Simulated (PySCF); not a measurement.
Nuclear repulsion and electron count by hand

System: H2Cl2Si, charge +1, doublet, at a GFN2-xTB geometry (a state made from the parent by changing its charge; the spin is typed, not shown lowest). Level: PBE0/def2-TZVP (PySCF). Sums are taken with unrounded values, so a last digit can differ.

Coordinates (Å):

```
atom         x         y         z
----  --------  --------  --------
Si1   -0.02575  -0.64982   0.02847
Cl2    1.71995   0.29696   0.03105
Cl3   -1.69122   0.42803  -0.06282
H4    -0.09310  -1.56302   1.20082
H5    -0.03480  -1.66437  -1.05940
```

### Question
Work out the nuclear repulsion energy and the numbers of alpha and beta electrons.

### Answer
In atomic units each pair adds Z_i Z_j / r_ij, with r in bohr (1 bohr = 0.529177 Å).
| pair | r (Å) | r (bohr) | Z_i Z_j | term (Eh) |
|---|---|---|---|---|
| Si1-Cl2 | 1.9859 | 3.7528 | 238 | 63.4186 |
| Si1-Cl3 | 1.9859 | 3.7528 | 238 | 63.4186 |
| Si1-H4 | 1.4876 | 2.8111 | 14 | 4.9802 |
| Si1-H5 | 1.4876 | 2.8111 | 14 | 4.9803 |
| Cl2-Cl3 | 3.4150 | 6.4534 | 289 | 44.7828 |
| Cl2-H4 | 2.8487 | 5.3832 | 17 | 3.1579 |
| Cl2-H5 | 2.8487 | 5.3832 | 17 | 3.1579 |
| Cl3-H4 | 2.8487 | 5.3832 | 17 | 3.1579 |
| Cl3-H5 | 2.8487 | 5.3832 | 17 | 3.1579 |
| H4-H5 | 2.2632 | 4.2769 | 1 | 0.2338 |
The sum is 194.4461 Eh; PySCF gives 194.4461 Eh. The atomic numbers add up to 50, so at charge +1 there are 49 electrons; multiplicity 2 means 1 unpaired, so 25 alpha and 24 beta.
